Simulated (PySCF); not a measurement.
## Where the electron goes

Compound: C5H9O2P.
Structure used (GFN2-xTB), in Å, numbered top down from 1:
```xyz
17
C5H9O2P angstrom
C      3.4767   -0.4247   -0.0198
O      2.2114   -0.1654   -0.6190
C      1.1927    0.0760    0.1994
O      1.2477    0.0883    1.4008
P     -0.2956    0.3864   -0.8542
C     -1.2483    1.3407    0.4228
C     -1.5517   -0.1176    0.4376
C     -2.8951   -0.6041   -0.0374
H      4.1753   -0.5805   -0.8373
H      3.7828    0.4261    0.5918
H      3.4192   -1.3128    0.6125
H     -0.6740    1.7495    1.2439
H     -2.0045    2.0043    0.0244
H     -1.1342   -0.6776    1.2693
H     -3.6271   -0.5084    0.7643
H     -3.2357   -0.0183   -0.8887
H     -2.8467   -1.6498   -0.3339
```

Theory: PySCF, TDDFT CAM-B3LYP/def2-SVPD, vertical, gas phase, core orbitals frozen in the response.

Kohn–Sham orbitals with the atoms that hold most of them (Löwdin shares over 4%, at most four atoms; ? is withheld):

```csv
orbital,ε (eV),atoms
LUMO+2,1.48,"P5 15%, C8 14%, C1 11%, O2 9%"
LUMO+1,1.30,"C1 21%, C3 12%, O4 8%, C8 7%"
LUMO,?,"C3 24%, P5 16%, O4 16%, O2 14%"
HOMO,-8.55,?
HOMO-1,-8.88,?
HOMO-2,-9.77,"O4 24%, C6 21%, P5 16%, C7 12%"
HOMO-3,-10.49,"O2 41%, O4 30%, C1 9%, C3 8%"
```

(1) Give the leading atoms of the HOMO.

(2) Give the leading atoms of the HOMO-1.

(3) What is the LUMO energy, and the HOMO–LUMO gap?

## Answers

(1) P5 (bonded to 3 C) 46%; O4 (bonded to C) 20%; C7 (bonded to 2 C, P and H) 11%; C6 (bonded to C, P and 2 H) 8%. By element: phosphorus 46%, oxygen 20% or more, carbon 19% or more.

(2) P5 (bonded to 3 C) 36%; C7 (bonded to 2 C, P and H) 19%; C6 (bonded to C, P and 2 H) 16%; C8 (bonded to C and 3 H) 6%. By element: carbon 41% or more, phosphorus 36%.

(3) ε(LUMO) = 0.51 eV; the gap is 9.06 eV (0.3331 hartree).

Task: The HOMO–LUMO gap is 9.06 eV. Where does the response calculation put the lowest singlet, and from which orbitals?

Result: S1 is at 5.07 eV (f = 0.0018), 3.99 eV below the gap, made of HOMO→LUMO (79%), HOMO-2→LUMO (8%). Without the coupling terms of the response equations the lowest excitation would equal the gap.

Task: Give energy, strength and leading configuration of S1 and S2, and follow the Löwdin shares of the leading atoms from the occupied to the empty orbital.

Result: 
- S1 (5.07 eV, f 0.0018), HOMO→LUMO (79%): P5 46% → 16%, O4 20% → 16%, C3 at most 8% → 24%
- S2 (6.11 eV, f 0.097), HOMO-1→LUMO (73%): P5 36% → 16%, C7 19% → at most 14%, C3 at most 7% → 24%

One conformer stands for the species.

Run time: the TDDFT CAM-B3LYP/def2-SVPD run behind this (17 atoms in its input) took 2.5 min (wall time) on one thread (processor not recorded).
